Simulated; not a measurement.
Values are calculated unless marked as measured or tabulated.
Species: Fm81+. Configuration: [Ar] 3d1.

Level of theory: non-relativistic Kohn-Sham, TPSS, spin-polarised, spherical densities, point nucleus; open shells are filled with parallel spins first (spin-orbit coupling, left out, can overturn this in heavy ions); meta-GGA in the generalised Kohn-Sham scheme; relativity is left out, which matters for an element this heavy (a radial shooting solver on a logarithmic mesh with Libxc functionals).

Energy parts (eV):
total: -628757.28
kinetic: 628731.15
electron-nucleus: -1307218.82
Hartree: 56023.24
exchange-correlation: -6292.85

Orbitals (lengths in bohr, moments of r in powers of bohr; r(90%) holds 90 % of the orbital's charge):
1s up: occ. 1; eigenvalue (eV) -126629.6; <r^4> 2.337e-07; <r> 0.01511; r(90%) 0.0268; <1/r> 99.46
1s down: occ. 1; eigenvalue (eV) -126629.6; <r^4> 2.337e-07; <r> 0.01511; r(90%) 0.0268; <1/r> 99.46
2s up: occ. 1; eigenvalue (eV) -27969.03; <r^4> 0.00003448; <r> 0.06248; r(90%) 0.0954; <1/r> 23.89
2s down: occ. 1; eigenvalue (eV) -27959.41; <r^4> 0.00003446; <r> 0.06247; r(90%) 0.0954; <1/r> 23.90
2p up: occ. 3; eigenvalue (eV) -27408.29; <r^4> 0.00002120; <r> 0.05264; r(90%) 0.0846; <1/r> 23.88
2p down: occ. 3; eigenvalue (eV) -27401.22; <r^4> 0.00002117; <r> 0.05263; r(90%) 0.0846; <1/r> 23.88
3s up: occ. 1; eigenvalue (eV) -11461.59; <r^4> 0.0008616; <r> 0.1467; r(90%) 0.212; <1/r> 10.09
3s down: occ. 1; eigenvalue (eV) -11453.57; <r^4> 0.0008630; <r> 0.1467; r(90%) 0.212; <1/r> 10.09
3p up: occ. 3; eigenvalue (eV) -11231.55; <r^4> 0.0007192; <r> 0.1379; r(90%) 0.203; <1/r> 10.05
3p down: occ. 3; eigenvalue (eV) -11222.03; <r^4> 0.0007208; <r> 0.1380; r(90%) 0.203; <1/r> 10.04
3d up: occ. 1; eigenvalue (eV) -10867.62; <r^4> 0.0004183; <r> 0.1180; r(90%) 0.179; <1/r> 9.953
3d down: occ. 0; eigenvalue (eV) -10854.31; <r^4> 0.0004195; <r> 0.1180; r(90%) 0.179; <1/r> 9.949

The highest occupied level is 3d up at -10867.6 eV. The spin density at the nucleus is -5.23 e/bohr^3 (1s -0.64, 2s -21.78, 3s 17.19). Virial ratio -V/T = 2.00004. The electron density at the nucleus is 7.219e+05 e/bohr^3. Spin moment in Bohr magnetons: 1. The density falls to 0.001 e/bohr^3 at r = 0.45 bohr. For comparison, the ionisation energy in NIST's Atomic Spectra Database is 11280 eV (theoretical). In exact Kohn-Sham theory the highest level is minus the ionisation energy, but local and semilocal functionals leave it too shallow, through self-interaction and a potential that decays too fast; potentials with the right tail come closer.

Timing: the run behind this needed 0.09 s on one thread (processor not recorded).
